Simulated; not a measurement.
`B[Se][SiH2]C` + `[CH3][AlH2]` → `B[Se][AlH][CH3]` + `C[SiH3]`  (formal exchange of groups at the Se–Si bond)

Program: an electronic-structure code. Geometries: PBE0-D4/def2-TZVP. ΔE: electronic, gas phase. CCSD(T)/CBS is the MP2 limit (def2-TZVPP, def2-QZVPP) plus CCSD(T) − MP2 in def2-TZVPP, frozen cores. This one scheme is used for every species. Functionals use def2-TZVPP. For Se outer-core shells are correlated without core-valence functions, which leaves a few kJ/mol of doubt a bond. Scalar relativity is left out up to krypton. One conformer a species, not always the lowest. Close contacts that the SMILES don't draw, and that count in the energies: H···Al 1.94 Å in `B[Se][AlH][CH3]`.

Is it downhill or uphill in electronic energy at CCSD(T)/CBS, and by how much? (Best estimate.)

The program gave: Downhill: ΔE = -17.1 kcal/mol.

What do these levels give: PBE-D4, ωB97X-V, ωB97M-V, PBE, PBE0, HF/def2-TZVPP, MP2/def2-TZVPP, SCS-MP2/def2-TZVPP, CCSD/def2-TZVPP, CCSD(T)/def2-TZVPP, MP2/def2-QZVPP, MP2/CBS(def2)? (Best estimate.)

The program gave: PBE-D4 -17.5, ωB97X-V -15.4, ωB97M-V -16.3, PBE -17.7, PBE0 -17.4, HF/def2-TZVPP -11.3, MP2/def2-TZVPP -17.1, SCS-MP2/def2-TZVPP -16.0, CCSD/def2-TZVPP -16.0, CCSD(T)/def2-TZVPP -16.9, MP2/def2-QZVPP -17.2, MP2/CBS(def2) -17.3 kcal/mol.

Largest T1 diagnostic among the species: 0.014.

In def2-TZVPP, CCSD(T) changes the Hartree–Fock value by −5.6 kcal/mol (the triples alone add −1.0 kcal/mol) and MP2 changes it by −5.8 kcal/mol.

Wall times of runs on species here (7 to 11 atoms): PBE-D4/def2-TZVPP single point (4 runs), 0.75 to 2.8 s each on 2 to 4 threads; wB97X-V/def2-TZVPP single point (4 runs), 2.1 to 8.5 s each on 2 to 4 threads; PBE0-D4/def2-TZVP vibrational analysis (2 runs), 18 to 36 s each on 2 to 4 threads; CCSD(T)/def2-QZVPP single point, 6.2 min on 2 threads. The processor was Arm Neoverse V2 (where recorded). Some hosts were shared, and the program was a development build.
